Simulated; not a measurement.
Values are calculated unless marked as measured or tabulated.
All-electron atom: the fermium ion Fm78+ in [Ar] 3d4.

Level of theory: Dirac Kohn-Sham, relativistic LDA (MacDonald-Vosko exchange, VWN5 correlation), spin-unpolarised, spherical densities, finite nucleus; open shells fill j = l - 1/2 first; Fermi nuclear charge, rms radius 5.89 fm (estimated from 0.836 A^(1/3) + 0.57 fm) (a radial shooting solver on a logarithmic mesh with Libxc functionals).

Energy parts (eV):
| part | energy |
|---|---|
| total | -751736.33 |
| kinetic | 1007761.35 |
| electron-nucleus | -1833661.33 |
| Hartree | 79847.59 |
| exchange-correlation | -5683.94 |

Orbitals (lengths in bohr, moments of r in powers of bohr; <r^-3> diverges for s and p1/2):
| orbital | occ. | eigenvalue (eV) | <r^-3> | <r> | <r^4> | small-component weight |
|---|---|---|---|---|---|---|
| 1s1/2 | 2 | -147521.8 | - | 0.01207 | 1.266e-07 | 1.54e-01 |
| 2s1/2 | 2 | -33617.73 | - | 0.04950 | 0.00001599 | 3.72e-02 |
| 2p1/2 | 2 | -32817.84 | - | 0.03954 | 8.841e-06 | 3.74e-02 |
| 2p3/2 | 4 | -27012.66 | 48130 | 0.05067 | 0.00001910 | 3.06e-02 |
| 3s1/2 | 2 | -12841.39 | - | 0.1249 | 0.0004857 | 1.40e-02 |
| 3p1/2 | 2 | -12515.69 | - | 0.1160 | 0.0003948 | 1.40e-02 |
| 3p3/2 | 4 | -11002.92 | 13910 | 0.1336 | 0.0006590 | 1.21e-02 |
| 3d3/2 | 4 | -10558.58 | 2540 | 0.1136 | 0.0003805 | 1.19e-02 |
| 3d5/2 | 0 | -10251.41 | 1862 | 0.1187 | 0.0004381 | 1.14e-02 |
| 4s1/2 | 0 | -6625.836 | - | 0.2402 | 0.005928 | 7.01e-03 |
| 4p1/2 | 0 | -6483.577 | - | 0.2332 | 0.005459 | 6.94e-03 |
| 4p3/2 | 0 | -5906.050 | 5568 | 0.2572 | 0.007934 | 6.28e-03 |

The highest occupied level is 3d3/2 at -10558.6 eV. Summed over all electrons, <r^2> = 0.2335 bohr^2, which gives a Langevin (diamagnetic) susceptibility term of -0.185 x 10^-6 cm^3/mol. For comparison, the ionisation energy in NIST's Atomic Spectra Database is 10660 eV (theoretical). In exact Kohn-Sham theory the highest level is minus the ionisation energy, but local and semilocal functionals leave it too shallow, through self-interaction and a potential that decays too fast; potentials with the right tail come closer. The electron density at the nucleus is 1.182e+07 e/bohr^3.

Beside tabulated values, note that spin-unpolarised runs miss the spin-polarisation part of the exchange energy of open shells.

Timing: the run behind this took 0.06 s (wall time) on one thread (processor not recorded).
